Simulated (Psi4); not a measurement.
Approach curve of the dimer C3H6O ··· H3B (SMILES CC(C)=O and B). Monomers: optimised at B3LYP-D3(BJ) (def2-TZVP), held rigid. Orientation: lowest of the rigid-body minima from ten starts at GFN2-xTB (searched outside a hard wall at short contacts). R is the distance of the centres of mass, along which the second monomer moves. The shortest distances reach bonding range, where SAPT0 and rigid monomers are unreliable.

Levels: PBE/def2-TZVP, counterpoise-corrected (Psi4); PBE-D3(BJ)/def2-TZVP, counterpoise-corrected (Psi4); SAPT0/jun-cc-pVDZ, frozen core (Psi4).

Interaction energies in kcal/mol; the last columns give the difference from SAPT0:

```tsv
R / Å	PBE/def2-TZVP	PBE-D3(BJ)/def2-TZVP	SAPT0/jun-cc-pVDZ	PBE/def2-TZVP − SAPT0/jun-cc-pVDZ	PBE-D3(BJ)/def2-TZVP − SAPT0/jun-cc-pVDZ
2.29	45.52	43.52	43.78	1.74	-0.26
2.50	4.78	2.92	7.24	-2.46	-4.32
2.70	-8.30	-10.02	-4.27	-4.03	-5.75
2.89	-11.34	-12.99	-7.35	-3.99	-5.64
3.09	-10.82	-12.37	-7.68	-3.14	-4.69
3.27	-9.27	-10.68	-7.07	-2.20	-3.60
3.62	-6.10	-7.21	-5.37	-0.73	-1.84
3.92	-4.09	-4.96	-4.01	-0.09	-0.95
4.38	-2.24	-2.80	-2.44	0.20	-0.36
5.08	-0.96	-1.23	-1.15	0.19	-0.07
6.10	-0.34	-0.43	-0.46	0.12	0.03
7.41	-0.12	-0.15	-0.18	0.06	0.03
```

PBE/def2-TZVP is furthest from SAPT0/jun-cc-pVDZ at 2.70 (-4.03 kcal/mol, below); its mean absolute difference over the points is 1.58 kcal/mol.

PBE-D3(BJ)/def2-TZVP is furthest from SAPT0/jun-cc-pVDZ at 2.70 (-5.75 kcal/mol, below); its mean absolute difference over the points is 2.30 kcal/mol.
